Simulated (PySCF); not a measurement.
A side-by-side comparison of computed properties.

First species: C5H5NO.
Cartesian coordinates in Å at the GFN2-xTB level; atoms count from 1:
```
atom  x, y, z in Å
O1     2.2224    0.7135   -0.3709
C2     0.9665    0.2549   -0.1405
C3    -0.1209    1.0743   -0.4358
C4    -1.3948    0.5952   -0.1952
C5    -1.5380   -0.6821    0.3294
N6    -0.5107   -1.4632    0.6108
C7     0.7070   -1.0098    0.3832
H8     2.8701    0.0443   -0.1179
H9     0.0544    2.0578   -0.8427
H10   -2.2599    1.2027   -0.4115
H11   -2.5130   -1.1017    0.5347
H12    1.5182   -1.6864    0.6304
```

Second species: pyridine-N-oxide, C₅H₅NO.
SMILES with atom numbers: `[O-:1][n+:2]1[cH:3][cH:4][cH:5][cH:6][cH:7]1` (hydrogens: H8 on C3; H9 on C4; H10 on C5; H11 on C6; H12 on C7)

Structure used (GFN2-xTB), in Å, numbered top down from 1:
```
atom  x, y, z in Å
O1     2.4539   -0.8729    0.1025
N2     1.2743   -0.4534    0.0522
C3     0.2313   -1.3171    0.0185
C4    -1.0704   -0.8800   -0.0373
C5    -1.3472    0.4792   -0.0600
C6    -0.2745    1.3582   -0.0253
C7     1.0108    0.8752    0.0299
H8     0.5025   -2.3612    0.0395
H9    -1.8663   -1.6077   -0.0628
H10   -2.3615    0.8402   -0.1017
H11   -0.4321    2.4252   -0.0405
H12    1.8803    1.5135    0.0592
```

Levels: CAM-B3LYP/def2-SVPD for dipole moment, HOMO energy, LUMO energy, HOMO–LUMO gap, static isotropic polarisability and electronic spatial extent ⟨r²⟩ about the centre of nuclear charge; TDDFT CAM-B3LYP/def2-SVPD for lowest singlet excitation; TDA CAM-B3LYP/def2-SVPD for lowest triplet excitation (Tamm–Dancoff); GFN2-xTB for rotational constant A and rotational constant C. Geometries: GFN2-xTB. Each species is one conformer at its optimised geometry, gas phase, non-relativistic unless stated. Electronic properties by PySCF.

Dipoles, sizes and rotational constants follow the conformer. The torsions of the flexible species, by atom-mapped SMILES:
- `[OH:1][c:2]1[cH:3][cH:4][cH:5][n:6][cH:7]1`: H–O1–C2–C3 180°

```json
{"property": "dipole moment", "column X": "1.22 D", "column Y": "4.43 D"}
{"property": "HOMO energy", "column X": "-8.25 eV", "column Y": "-7.67 eV"}
{"property": "LUMO energy", "column X": "0.22 eV", "column Y": "-0.30 eV"}
{"property": "HOMO–LUMO gap", "column X": "8.47 eV", "column Y": "7.37 eV"}
{"property": "lowest singlet excitation", "column X": "5.08 eV", "column Y": "4.48 eV"}
{"property": "lowest triplet excitation (Tamm–Dancoff)", "column X": "4.11 eV", "column Y": "2.68 eV"}
{"property": "static isotropic polarisability", "column X": "66.5 au", "column Y": "71.0 au"}
{"property": "electronic spatial extent ⟨r²⟩ about the centre of nuclear charge", "column X": "634 bohr²", "column Y": "618 bohr²"}
{"property": "rotational constant A", "column X": "5.906 GHz", "column Y": "6.009 GHz"}
{"property": "rotational constant C", "column X": "1.859 GHz", "column Y": "1.931 GHz"}
```

Question: Which column belongs to which species?

Answer: Column X is the first species and column Y the second. The first has 12 atoms and 50 electrons, the second 12 and 50.

Question: How does each property change from the first species to the second?

Answer: dipole moment +3.21 D; HOMO energy +0.58 eV; LUMO energy -0.52 eV; HOMO–LUMO gap -1.10 eV; lowest singlet excitation -0.60 eV; lowest triplet excitation (Tamm–Dancoff) -1.43 eV; static isotropic polarisability +4.5 au; electronic spatial extent ⟨r²⟩ about the centre of nuclear charge -16 bohr²; rotational constant A +0.103 GHz; rotational constant C +0.072 GHz.

On the first: The 8 singlets span 5.08 to 7.37 eV, and their oscillator strengths add up to 0.64. A dipole of 1.22 D is allowed in Cs, and pure rotational transitions are dipole-allowed.

On the second: S1 lies 2.89 eV below the HOMO–LUMO gap; its leading configuration is HOMO−1→LUMO, weight 0.97. A dipole of 4.43 D is allowed in C2v, and pure rotational transitions are dipole-allowed.

Run times: of two timed runs behind this (TDDFT CAM-B3LYP/def2-SVPD; inputs of 12 atoms), the shorter needed 30 s of wall time and the longer 36 s, on one thread (processor not recorded).
